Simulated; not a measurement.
Compare A (`CC1=CB1`) with its isomer B (`B1C=CC1`).

Calculated with an electronic-structure code (gas phase, PBE0-D4/def2-TZVP geometries, no zero-point term in ΔE). CBS: MP2 limit from def2 TZ/QZ plus the TZ coupled-cluster correction, frozen cores. DFT in def2-TZVPP. B3LYP here is the variant with VWN-RPA as its local correlation; programs differ in this.

Q: Which is lower in electronic energy at CCSD(T)/CBS, and by how much? (Estimate.)

A: Computed: A, by 1.3 kcal/mol.

Q: Give E(B) − E(A) in kcal/mol with MP2/def2-TZVPP, PBE-D4, r2SCAN-D4, LDA (SPW92), B3LYP, ωB97M-V, CCSD/def2-TZVPP. (Best estimate.)

A: The calculation gave: MP2/def2-TZVPP 1.3, PBE-D4 1.4, r2SCAN-D4 2.8, LDA (SPW92) -0.5, B3LYP 4.6, ωB97M-V 2.6, CCSD/def2-TZVPP 2.3. The order is the other way round with LDA (SPW92).

Q: Does the order hold for the free energy at 298.15 K (harmonic terms from PBE0-D4)? (Best estimate.)

A: the program gave: Yes: G(B) − G(A) = +2.8 kcal/mol.

Largest T1 diagnostic: 0.011.

Leaving LDA and LC-ωPBE aside and taking each functional with its dispersion term where it has one, the values, not all of them listed here, spread over 3.8 kcal/mol, from PBE-D4 to BHLYP-D4. LDA lies −2.0 kcal/mol from PBE without D4. From BLYP to BHLYP (50 % exact exchange), in def2-TZVPP and without D4, E(B) − E(A) moves by +0.8 kcal/mol.

Wall times of runs on species here (9 atoms): PBE-D4/def2-TZVPP single point (2 runs), 2.3 to 2.6 s each; LC-wPBE/def2-TZVPP single point (2 runs), 2.3 to 3 s each; wB97M-V/def2-TZVPP single point (2 runs), 9.5 to 12 s each; PBE0-D4/def2-TZVP vibrational analysis (2 runs), 97 s to 1.8 min each. They ran on 2 threads of Arm Neoverse V1. The hosts were shared with other jobs. The program was a development build.
